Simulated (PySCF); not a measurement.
**Bond energies at PBE/def2-SVP beside a composite method**

PySCF, lowest determinants of a PBE0 search. The composite is CCSD(T) extrapolated to the basis-set limit from two correlation-consistent sets, with core-valence (CV) and scalar-relativistic (SR) terms as its label shows; it has no spin–orbit coupling and nothing beyond (T).

| species | state (unpaired electrons) | De PBE (eV) | De composite (eV) | composite | dissociates to |
| --- | --- | --- | --- | --- | --- |
| PS | doublet (π ↑) | 4.73 | 4.49 | CCSD(T)/CBS(TQ)+SR | P + S |
| AtO | doublet (π ↑) | 2.64 | 2.22 | CCSD(T)/CBS(TQ) | At + O |
| SrCl | doublet (σ ↑) | 4.45 | 4.19 | CCSD(T)/CBS(DT) | Sr + Cl |
| LiO | doublet (π ↑) | 3.62 | 3.68 | CCSD(T)/CBS(TQ)+CV+SR | Li + O |
| BrF | singlet (closed shell) | 3.03 | 2.72 | CCSD(T)/CBS(TQ)+CV | Br + F |
| HgF | doublet (σ ↑) | 1.60 | 1.36 | CCSD(T)/CBS(DT) | Hg + F |
| AlH | singlet (closed shell) | 3.00 | 3.19 | CCSD(T)/CBS(TQ)+CV+SR | Al + H |
| PbH | doublet (π ↑) | 2.47 | 2.53 | CCSD(T)/CBS(DT) | H + Pb |

Problem. Does PBE bind more or less than the composite, by how much on average, and where is the difference largest?

Solution. PBE/def2-SVP binds more on average, method and basis taken together: the mean signed difference is +0.14 eV and the mean absolute one 0.22 eV; it is largest for AtO (+0.42 eV).

The molecules are drawn from runs that passed checks on state, spin purity and fit, so the hardest cases are missing and the errors look smaller than over all diatomics.

Correlated steps freeze the inner cores (2 to 19 orbitals); shallow outer-core shells are correlated. Spin–orbit coupling is left out, which matters for elements this heavy, above all for dissociation energies. Where the molecule has an RHF reference, its open-shell atoms are computed with UHF. The CCSD T1 diagnostic is raised in AtO, HgF, a sign that a single reference may not be enough there. States were picked by a PBE0 search and need not be the measured ground states.
